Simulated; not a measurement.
A set of 12 reactions (group exchange), with CCSD(T)/CBS values in kJ/mol:

```csv
reaction,ΔE
`[Cl][SnH]([Cl])[Cl]` + `C=C(N)[SiH3]` → `[SiH3][SnH]([Cl])[Cl]` + `C=C(N)Cl`,97.6
`N[SiH]([SeH])Br` + `CF` → `N[SiH](Br)CF` + H₂Se,83.9
`CB/C(F)=C\O` + `C[NH][AlH2]` → `CB[NH][AlH2]` + `C/C(F)=C\O`,-141.9
`B[CH](Cl)[GaH][OH]` + `CC=N` → `N=[CH][GaH][OH]` + `BC(C)Cl`,23.9
`CC[Se][SiH2]C` + `C=CC(O)(F)F` → `C=C[Se][SiH2]C` + `CCC(O)(F)F`,-12.3
`C[Te][AsH]O` + BH₃ → `B[Te]C` + `O[AsH2]`,-20.5
`[SiH3][O][GeH2][O][SiH3]` + `CCCO` → `CC([SiH3])CO` + `[OH][GeH2][O][SiH3]`,111.5
`[InH2][C]1=NC1` + `OO` → `[OH][InH2]` + `OC1=NC1`,-335.3
`OCCO` + `BC` → `CBCCO` + H₂O,-89.2
`C[O][AlH][SeH]` + `OC=S` → `OC(=S)[SeH]` + `C[O][AlH2]`,135.2
`FC(F)(F)CC(Cl)Cl` + `c1ccccc1` → `FC(F)(F)Cc1ccccc1` + `ClCCl`,-10.4
`B/C=C/B` + `C=C(F)CCl` → `BC(Cl)C(=C)F` + `BC=C`,-4.4
```

Computed with an electronic-structure code on PBE0-D4/def2-TZVP structures; ΔE is electronic, products minus reactants. CBS: MP2 limit from def2 TZ/QZ plus the TZ coupled-cluster correction, frozen cores. This one scheme is used for every species. Double bonds are as drawn, so ΔE can hold a change between cis and trans. Functionals use def2-TZVPP. B3LYP here is the variant with VWN-RPA as its local correlation; programs differ in this. Elements past krypton have def2 core potentials. For As, Br, Ga, Ge, In, Se, Sn, Te outer-core shells are correlated without core-valence functions, which leaves a few kJ/mol of doubt a bond. Scalar relativity is left out up to krypton. One conformer a species, not always the lowest. Close contacts that the SMILES don't draw, and that count in the energies: H···Al 1.95 Å in `CB[NH][AlH2]`; Cl···B 2.10 Å in `B[CH](Cl)[GaH][OH]`; Cl···B 2.13 Å in `BC(C)Cl`; Cl···B 2.12 Å in `BC(Cl)C(=C)F`.

Problem. Give the mean, mean absolute and largest difference (level minus CCSD(T)/CBS, kJ/mol) for: PBE-D4, r2SCAN-D4, PBE0-D4, B3LYP-D4, ωB97X-V, ωB97M-V, B2PLYP, r2SCAN, SCS-MP2/def2-TZVPP, CCSD/def2-TZVPP, CCSD(T)/def2-TZVPP, HF/def2-QZVPP, MP2/def2-QZVPP, HF/CBS(def2). (An estimate is asked.)

Solution. The program gave:
| level | mean | mean absolute | largest |
| --- | --- | --- | --- |
| PBE-D4 | -4.3 | 7.8 | -17.6 |
| r2SCAN-D4 | -3.1 | 4.4 | -10.0 |
| PBE0-D4 | -2.5 | 3.8 | -12.2 |
| B3LYP-D4 | 1.3 | 5.7 | 14.5 |
| ωB97X-V | 0.4 | 4.1 | 11.2 |
| ωB97M-V | -0.5 | 3.3 | -7.4 |
| B2PLYP | 0.5 | 4.1 | 10.1 |
| r2SCAN | -2.9 | 4.5 | -9.4 |
| SCS-MP2/def2-TZVPP | 0.9 | 2.6 | 7.7 |
| CCSD/def2-TZVPP | 0.8 | 3.5 | 7.0 |
| CCSD(T)/def2-TZVPP | -0.6 | 3.3 | 9.2 |
| HF/def2-QZVPP | 9.7 | 14.0 | 30.8 |
| MP2/def2-QZVPP | -1.9 | 4.1 | -15.6 |
| HF/CBS(def2) | 9.7 | 14.1 | 31.1 |

The largest T1 diagnostic in the set is 0.018, for `OC=S` (customary mark 0.02).

CCSD(T)/CBS is a level of theory with its own doubt, and the functionals carry their triple-zeta basis error, so these figures describe this set and don't rank the functionals.

Wall times of runs on species here (3 to 18 atoms): PBE-D4/def2-TZVPP single point (48 runs), 0.25 to 12 s each on 2 to 8 threads, plus one NVIDIA H100 GPU for 4 of the runs; B3LYP-D4/def2-TZVPP single point (48 runs), 0.25 to 15 s each on 2 to 8 threads, plus one NVIDIA H100 GPU for 4 of the runs; B97M-V/def2-TZVPP single point (36 runs), 0.55 to 29 s each on 2 to 8 threads, plus one NVIDIA H100 GPU for 2 of the runs; wB97M-V/def2-TZVPP single point (48 runs), 0.55 to 31 s each on 2 to 8 threads, plus one NVIDIA H100 GPU for 4 of the runs; PBE0-D4/def2-TZVP relaxation (48 runs), 0.8 s to 2.5 min each on 2 to 8 threads, plus one NVIDIA H100 GPU for 4 of the runs; PBE0-D4/def2-TZVP vibrational analysis (34 runs), 0.8 s to 6.2 min each on 2 to 8 threads, plus one NVIDIA H100 GPU for one of the runs. They ran on various AMD EPYC, Arm Neoverse and Intel Xeon processors (where recorded). Some hosts and some GPUs were shared, and the program was a development build.
